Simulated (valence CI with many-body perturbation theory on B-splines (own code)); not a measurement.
Results of a calculation; reference values are marked as such.
**Lr: what the settings do**

Level of theory: relativistic CI+MBPT: three valence electrons over a frozen Dirac-Fock core [Rn] 5f14, a basis of 6 s, 6 p, 5 d, 5 f, 1 g functions for each j, with the one-electron correlation potential Σ1, the two-electron term Σ2, the three-electron term Σ3, Breit, model QED; selected CI, second order for the rest, scaled by the run's own slope (own B-spline code, finite nucleus).

With an open or low-lying d shell, typical errors are a few hundred cm⁻¹, and configurations can be misplaced against each other by 1,000 to 3,000.

The reference run has the lowest level 7s2 7p 2P°_1/2 and an ionisation energy of 4.97201 eV. Its largest variational space holds 6063 state functions.

Names give the largest LS component (configuration and term), which can be under half, so a name can repeat, a term be missing and a line seem to break the LS rules; names also repeat where a configuration has a term twice.

```
           Level  Reference (cm⁻¹)  Shift (cm⁻¹)
   6d 7s2 2D_3/2              1025          +109
   6d 7s2 2D_5/2              4565           +78
  7s2 7p 2P°_3/2              8622           -36
6d 7s 7p 4F°_3/2             19898          +248
   7s2 8s 2S_1/2             20532           -30
6d 7s 7p 4F°_5/2             22158          +217
   7s 7p2 4P_1/2             24073          +105
   6d2 7s 4F_3/2             24528          +286
6d 7s 7p 4D°_1/2             25420          +171
   6d2 7s 4F_5/2             25486          +282
6d 7s 7p 4D°_3/2             26172          +226
6d 7s 7p 4F°_7/2             26789          +187
```

The ionisation energy moves by -0.00306 eV.

(1) Which of these changes was made?
A. QED terms on → off; three-electron term on → off
B. box radius (bohr) 49.232 → 100
C. size limit of the variational space 10000 → 1500

## Answers

(1) A. QED terms on → off; three-electron term on → off.

Time and hardware: 4 timed runs behind this took 82 to 94 s of wall time each, on one thread of Arm Neoverse V2. The hosts were shared with other jobs.
